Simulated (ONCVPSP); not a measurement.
**Pseudopotential generation for At: ONCV, LDA (Perdew-Zunger), fully relativistic.**

Input for ONCVPSP 4.0.1:

```
# ATOM AND REFERENCE CONFIGURATION
# atsym  z   nc   nv     iexc    psfile
  At 85.00   13    2        3      upf
#
#   n    l    f
    1    0    2.00
    2    0    2.00
    2    1    6.00
    3    0    2.00
    3    1    6.00
    3    2   10.00
    4    0    2.00
    4    1    6.00
    4    2   10.00
    4    3   14.00
    5    0    2.00
    5    1    6.00
    5    2   10.00
    6    0    2.00
    6    1    4.00
#
# PSEUDOPOTENTIAL AND OPTIMIZATION
# lmax
    2
#
#   l,   rc,      ep,       ncon, nbas, qcut
    0    1.50    0.00    4    8    4.10
    1    2.15    0.00    4    8    3.90
    2    2.10    0.20    3    7    5.50
#
# LOCAL POTENTIAL
# lloc, lpopt,  rc(5),   dvloc0
    0    5    1.50    0.00
#
# VANDERBILT-KLEINMAN-BYLANDER PROJECTORs
# l, nproj, debl
    0    0    1.60
    1    2    1.20
    2    2    3.60
#
# MODEL CORE CHARGE
# icmod, fcfact, rcfact
    2    0.55    1.15
#
# LOG DERIVATIVE ANALYSIS
# epsh1, epsh2, depsh
   -3.00    5.00    0.02
#
# OUTPUT GRID
# rlmax, drl
    6.00    0.01
#
# TEST CONFIGURATIONS
# ncnf
    4
# nvcnf
#   n    l    f
    2
    6    0    2.00
    6    1    5.00
#
    2
    6    0    2.00
    6    1    3.00
#
    2
    6    0    2.00
    6    1    2.00
#
    2
    6    0    2.00
    6    1    1.00
#
```

Command:

```bash
oncvpspr.x < At.dat > At.out
```

Resulting log (shortened: citation, most of the input echo, consistency checks and plot data are left out):

```
ONCVPSP  (Optimized Norm-Conservinng Vanderbilt PSeudopotential)
relativistic version 4.0.1

#   n    l    f        energy (Ha)
    1    0    2.00    -3.5166874D+03
    2    0    2.00    -6.3724563D+02
    2    1    6.00    -5.1742285D+02    -6.1289930D+02
    3    0    2.00    -1.5568802D+02
    3    1    6.00    -1.2313845D+02    -1.4465842D+02
    3    2   10.00    -1.0063492D+02    -1.0516213D+02
    4    0    2.00    -3.6884715D+01
    4    1    6.00    -2.6666619D+01    -3.2050514D+01
    4    2   10.00    -1.7823051D+01    -1.8826807D+01
    4    3   14.00    -7.3559484D+00    -7.5947753D+00
    5    0    2.00    -7.1654443D+00
    5    1    6.00    -4.3272167D+00    -5.4332838D+00
    5    2   10.00    -1.7231153D+00    -1.8681779D+00
    6    0    2.00    -1.0304692D+00
    6    1    4.00    -5.0636845D-01    -6.3202584D-01

Reference configufation results
  iterations    25
  all-electron total energy (Ha)   -2.29151942D+04

Begin loop to  construct optimized pseudo wave functions
and semi-local pseudopoentials for all angular momenta

Calculating optimized projector #   1

 for l=   0

    Fraction of norm inside rc  0.245625
    Optimizing pswf for qcut=   4.11 a_B^-1,  ecut=   8.44 Ha
    Residual kinetic energy error=  6.11D-03 Ha
 ERROR pspot:  first pseudo wave function has node,          program will stop
 ERROR pspot: try changing psp parameters for this l
```

The run stopped because the optimised pseudo-wave of the first projector has a node, so the radial equation cannot be inverted for a potential.

The run took about 0.3 s on one core of a shared server CPU.
